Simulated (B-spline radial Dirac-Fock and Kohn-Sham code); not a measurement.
# Compton profile of Po¹⁷⁺

System: Po¹⁷⁺, [Kr] 4d10 4f14 5s2 5p5.

Method: the impulse approximation on Dirac-Fock densities. Computed with a B-spline atomic structure program. pz is in atomic units of momentum; subshell profiles are per electron, for a selection of subshells; open shells are spread over both j values by their weights.

| pz | J total | J 1s1/2 | J 4d5/2 | J 4f7/2 | J 5p3/2 |
| --- | --- | --- | --- | --- | --- |
| 0 | 4.563 | 0.00852 | 0.0699 | 0.0564 | 0.186 |
| 0.2 | 4.553 | 0.00852 | 0.0699 | 0.0564 | 0.186 |
| 0.3 | 4.542 | 0.00852 | 0.0699 | 0.0564 | 0.186 |
| 0.4 | 4.525 | 0.00852 | 0.0699 | 0.0564 | 0.186 |
| 0.5 | 4.503 | 0.00852 | 0.0699 | 0.0564 | 0.185 |
| 0.6 | 4.477 | 0.00852 | 0.0699 | 0.0564 | 0.185 |
| 0.8 | 4.409 | 0.00852 | 0.0699 | 0.0564 | 0.182 |
| 1 | 4.323 | 0.00852 | 0.0699 | 0.0564 | 0.177 |
| 1.2 | 4.218 | 0.00852 | 0.0699 | 0.0564 | 0.170 |
| 1.4 | 4.100 | 0.00852 | 0.0699 | 0.0564 | 0.159 |
| 1.6 | 3.970 | 0.00852 | 0.0698 | 0.0564 | 0.146 |
| 1.8 | 3.834 | 0.00851 | 0.0698 | 0.0564 | 0.131 |
| 2 | 3.696 | 0.00851 | 0.0696 | 0.0564 | 0.114 |
| 2.5 | 3.370 | 0.00850 | 0.0690 | 0.0563 | 0.0726 |
| 3 | 3.101 | 0.00850 | 0.0676 | 0.0560 | 0.0413 |
| 4 | 2.707 | 0.00848 | 0.0617 | 0.0540 | 0.0169 |
| 5 | 2.356 | 0.00845 | 0.0516 | 0.0498 | 0.0154 |
| 7 | 1.635 | 0.00838 | 0.0274 | 0.0362 | 0.00827 |
| 10 | 0.9400 | 0.00823 | 0.00677 | 0.0173 | 0.00163 |
| 15 | 0.4662 | 0.00789 | 0.00252 | 0.00393 | 0.00111 |
| 20 | 0.2615 | 0.00745 | 0.00209 | 0.000873 | 0.000301 |
| 30 | 0.1026 | 0.00636 | 0.000579 | 5.52e-05 | 9.62e-05 |
| 40 | 0.04855 | 0.00519 | 0.000126 | 5.22e-06 | 6.94e-05 |
| 60 | 0.01571 | 0.00317 | 7.97e-06 | < 1e-6 | 1.57e-05 |
| 100 | 0.003466 | 0.00108 | < 1e-6 | < 1e-6 | < 1e-6 |

J(0) = 4.563. The 5p3/2 subshell gives the largest part, 14 %.

Mean momentum ⟨p⟩ by subshell (a.u.): 1s1/2 94.3, 2s1/2 33.6, 2p1/2 44.0, 2p3/2 37.2, 3s1/2 16.9, 3p1/2 20.1, 3p3/2 18.1, 3d3/2 21.7, 3d5/2 21.1, 4s1/2 8.89, 4p1/2 9.99, 4p3/2 9.14, 4d3/2 10.2, 4d5/2 9.94, 4f5/2 10.7, 4f7/2 10.5, 5s1/2 4.51, 5p1/2 4.90, 5p3/2 4.58.
